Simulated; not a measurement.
Molecule: H₃O, net charge 0, doublet state. SMILES: O.[H]
Coordinates optimised at B3LYP-D3(BJ)/def2-TZVP:
```
O
H 1 0.9628
H 1 0.9639 2 105.17
H 3 2.2062 1 168.20 2 0.00
```
Charge 0, spin multiplicity 2.

Wanted: atomisation energy, in kcal/mol. Terms: no dispersion term unless named; no spin-orbit coupling; atomisation electronic, to ground-state atoms; valence correlation only; six Cartesian d functions in 6-31G* and its kin unless marked 5d; UHF or UKS for open shells; non-relativistic. CBS marks a two-point X^-3 extrapolation of the correlation energy; Hartree-Fock from the larger set. First-principles rows: single points at B3LYP-D3(BJ) geometries.

```tsv
species	coefficient	E at HF/6-31G*, Eh	E at PBE0/def2-TZVPD, Eh
O.[H] (H3O)	-1	-76.50779	-76.88201
H atom	+3	-0.49823	-0.50104
O atom	+1	-74.78393	-75.01925
```

Coupled cluster is a level with limits of its own, used here on species with T1 under 0.025 (0.045 for open shells) and stable references: CCSD(T)/CBS(aug-cc-pVTZ,aug-cc-pVQZ). Value to compare with, CCSD(T)/CBS(aug-cc-pVTZ,aug-cc-pVQZ): 233.2 kcal/mol. 1 Eh = 627.5095 kcal/mol.

### Question
Work the quantity out at each level, and compare with CCSD(T)/CBS(aug-cc-pVTZ,aug-cc-pVQZ).

### Answer

- HF/6-31G*: the sum of coefficient times E is 0.22917 Eh, or 143.81 kcal/mol. Result: 143.8 kcal/mol. Its difference against CCSD(T)/CBS(aug-cc-pVTZ,aug-cc-pVQZ) is -89.4 kcal/mol.
- PBE0/def2-TZVPD: the sum of coefficient times E is 0.35964 Eh, or 225.68 kcal/mol. Result: 225.7 kcal/mol. Its difference against CCSD(T)/CBS(aug-cc-pVTZ,aug-cc-pVQZ) is -7.5 kcal/mol.
